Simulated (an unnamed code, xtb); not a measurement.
One start relaxed at several levels (xtb for GFN2-xTB, else the unnamed code in def2-TZVP; the unnamed code runs restricted): CH6F2Si2 (intended: SMILES FC(F)([SiH3])[SiH3]), H10 moved onto Si4.

```xyz
11

F      1.8117    -0.4310    -0.1724
C      0.4472    -0.5698    -0.3366
F      0.1948    -1.5282    -1.2991
Si    -0.2829     1.0615    -0.8776
Si    -0.3233    -1.0955     1.2811
H     -1.7354     0.9157    -1.0555
H     -0.0133     2.0842     0.1442
H      0.3269     1.4706    -2.1513
H      0.2547    -2.3800     1.7023
H     -0.6265     0.5504     0.4571
H     -0.0538    -0.0778     2.3079
```
Charge 0, spin multiplicity 1.

Bonds are judged by distance (1.2 times the sum of covalent radii, 1.32 for bridging hydrogen, 1.5 where pieces are held stiffly; atoms across a flat four-ring of two O, N, S or halogen bridges, and doubly bridged s-block atoms, are not joined). "Same bonds" means those of the intended molecule: at every level H10 goes back to Si5.

| level | first stationary point | lowering from it (kcal/mol) | final structure | point group | C–F bonds (Å) | C–Si bonds (Å) | Si–H bonds (Å) | lowest mode (cm⁻¹) | rough cost (core-s, shared machine) |
|---|---|---|---|---|---|---|---|---|---|
| GFN2-xTB | minimum | 0.0 | same bonds | C2v | 1.387 | 1.936 | 1.458 to 1.461 | 91 | - |
| PBE | minimum | 0.0 | same bonds | C2v | 1.404 | 1.934 | 1.492 to 1.493 | 94 | 200 |
| B3LYP (VWN5) | minimum | 0.0 | same bonds | C2v | 1.398 | 1.927 | 1.478 to 1.480 | 101 | 300 |
